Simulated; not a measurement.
`N=C(N)[SiH2]Cl` and `N=[C](N)[GeH3]` differ in one atom or group.

PBE0-D4/def2-TZVP geometries, multiplicity 1. Each molecule was computed in one conformer, which needn't be the lowest.

Scalar relativity is left out up to krypton.

| property | `N=C(N)[SiH2]Cl` |
| --- | --- |
| HOMO energy (PBE/def2-TZVPP) / eV | -6.06 |
| HOMO energy (PBE0/def2-TZVPP) / eV | -7.31 |
| HOMO–LUMO gap (PBE0/def2-TZVPP) / eV | 7.20 |
| HOMO energy (ωB97M-V/def2-TZVPP) / eV | -9.57 |
| LUMO energy (B3LYP/def2-TZVPP) / eV | -0.33 |
| size of the dipole moment (ωB97M-V/def2-TZVPP) / D | 2.71 |

**Question.** Give the same properties after the change, and the shifts. (Best estimate.)

**Answer.** The program gave:
```tsv
property	`N=[C](N)[GeH3]`	shift
HOMO energy (PBE/def2-TZVPP) / eV	-5.84	0.22
HOMO energy (PBE0/def2-TZVPP) / eV	-7.16	0.15
HOMO–LUMO gap (PBE0/def2-TZVPP) / eV	7.38	0.18
HOMO energy (ωB97M-V/def2-TZVPP) / eV	-9.44	0.13
LUMO energy (B3LYP/def2-TZVPP) / eV	-0.02	0.31
size of the dipole moment (ωB97M-V/def2-TZVPP) / D	3.20	0.49
```

With PBE0 the HOMO rises by 0.15 eV and the LUMO rises by 0.34 eV, so the gap widens by about 0.19 eV. PBE moves the HOMO by 0.22 eV and ωB97M-V by 0.13 eV. Dipoles are sizes alone; their direction can turn.

B3LYP here is the variant with VWN-RPA as its local correlation; programs differ in this.

Positive LUMOs are unbound, so they and the gaps depend on the basis.

Wall-clock times of runs on species here (10 atoms): PBE0-D4/def2-TZVPP single point (2 runs), 2.6 to 3.1 s each; wB97M-V/def2-TZVPP single point (2 runs), 10 to 12 s each; PBE0-D4/def2-TZVP relaxation (2 runs), 26 to 34 s each. They ran on 4 threads of Arm Neoverse V1. The hosts were shared, so the times are rough. The program was a development build.
